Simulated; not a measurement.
Rb, configuration [Ar] 3d10 4s2 4p5.5 5s1.5 (fractional occupations, a model configuration). All-electron calculation, scalar-relativistic Kohn-Sham, PBE, spin-unpolarised, spherical densities, point nucleus. Program: a radial shooting solver on a logarithmic mesh with Libxc functionals.

Local quantities along the radius. ELF = 1/(1 + alpha^2) is the electron localisation function; alpha = (tau - tau_W)/tau_unif compares the Pauli kinetic energy density with that of the uniform gas; r v_xc is r times the local exchange-correlation potential (hartree bohr); -r V(r) is the screened charge that the Kohn-Sham potential presents (atomic units). tau is taken from the large components.

r (bohr)	ELF	alpha	r v_xc	-r V(r)
0.002448	1.000	0.02061	-0.1180	36.64
0.003318	1.000	0.02192	-0.1420	36.50
0.004461	0.999	0.02420	-0.1725	36.31
0.005998	0.999	0.02804	-0.2109	36.06
0.008064	0.999	0.03452	-0.2577	35.73
0.01084	0.998	0.04595	-0.3123	35.28
0.01458	0.995	0.06766	-0.3723	34.70
0.01975	0.987	0.1152	-0.4339	33.92
0.02656	0.951	0.2261	-0.4853	32.96
0.03571	0.793	0.5109	-0.5193	31.75
0.04801	0.442	1.124	-0.5358	30.26
0.06455	0.302	1.520	-0.5604	28.46
0.08678	0.508	0.9832	-0.6882	26.38
0.1176	0.758	0.5654	-0.8365	23.91
0.1581	0.735	0.5997	-0.8869	21.18
0.2126	0.372	1.300	-0.8360	18.18
0.2858	0.312	1.485	-0.8767	15.05
0.3843	0.681	0.6840	-1.111	12.00
0.5167	0.774	0.5405	-1.180	9.140
0.7002	0.516	0.9677	-1.019	6.711
0.9414	0.198	2.012	-0.8299	4.843
1.266	0.589	0.8348	-0.9521	3.544
1.702	0.811	0.4820	-0.9739	2.486
2.288	0.508	0.9831	-0.7942	1.657
3.101	0.095	3.088	-0.6185	1.100
4.169	0.387	1.259	-0.6446	0.8757
5.605	0.979	0.1458	-0.6341	0.7108
7.535	1.000	0.01588	-0.4690	0.4839
10.13	1.000	0.001420	-0.3428	0.3442
13.62	1.000	0.00008651	-0.1555	0.1556

On this mesh the ELF has minima near r = 0.065, 0.25, 0.94, 3.1 bohr, which separate the shells, and maxima near 0.14 (0.78), 0.52 (0.77), 1.7 (0.81).

Cost: the run behind this took 0.1 s of wall time on one thread of Intel Xeon Platinum 8375C. The host was shared with other jobs, which can slow a run.
